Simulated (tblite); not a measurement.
Parent: `[CH3:1][NH:2][C:3](=[O:4])[CH2:5]/[CH:6]=[CH:7]\[SiH3:8]` with C1–N2–C3–O4 2°, N2–C3–C5–C6 66°, C3–C5–C6–C7 -108°, C5H11NOSi.

Computed geometry: GFN2-xTB, gas phase. One conformer each, not checked by frequencies here.

| coordinate of the parent | value |
| --- | --- |
| C1–N2 | 1.442 Å |
| N2–C3 | 1.349 Å |
| C3=O4 | 1.211 Å |
| C3–C5 | 1.531 Å |
| C5–C6 | 1.493 Å |
| C6=C7 | 1.329 Å |
| C7–Si8 | 1.882 Å |
| C1–N2–C3 | 122.9° |
| N2–C3–O4 | 123.7° |
| N2–C3–C5 | 112.8° |
| O4–C3–C5 | 123.5° |
| C3–C5–C6 | 109.4° |
| C5–C6–C7 | 125.5° |
| C6–C7–Si8 | 127.2° |

Problem. How does the shared frame change in `[O:1]=[C:2]([CH2:3]/[CH:4]=[CH:5]\[SiH3:6])[NH:7][SiH3:8]` with O1–C2–C3–C4 -126°, C2–C3–C4–C5 -106°, O1–C2–N7–Si8 0°, C4H11NOSi2? Atoms pair as N2 = N7, C3 = C2, O4 = O1, C5 = C3, C6 = C4, C7 = C5, Si8 = Si6 (parent first).

Solution. 
```
   parent   relative  value in the relative  change
    N2–C3      N7–C2                1.344 Å  -0.005
    C3=O4      C2=O1                1.214 Å  +0.003
    C3–C5      C2–C3                1.523 Å  -0.008
    C5–C6      C3–C4                1.493 Å   0.000
    C6=C7      C4=C5                1.329 Å   0.000
   C7–Si8     C5–Si6                1.884 Å  +0.002
 N2–C3–O4   N7–C2–O1                 119.6°    -4.1
 N2–C3–C5   N7–C2–C3                 116.7°    +3.9
 O4–C3–C5   O1–C2–C3                 123.7°    +0.2
 C3–C5–C6   C2–C3–C4                 110.4°    +1.0
 C5–C6–C7   C3–C4–C5                 125.2°    -0.3
C6–C7–Si8  C4–C5–Si6                 126.7°    -0.5
```

Of the parent's bonds, C3–C5 changes most (-0.008 Å). Bonds of the relative outside the shared frame: N7–Si8 1.756 Å. Point group C1 → C1.

Run times: of two timed runs behind this (GFN2-xTB geometry optimisation; inputs of 19 atoms), the shorter needed 0.78 s of wall time and the longer 2.5 s, on one thread of Arm Neoverse V1. The hosts were shared, so the times are rough.
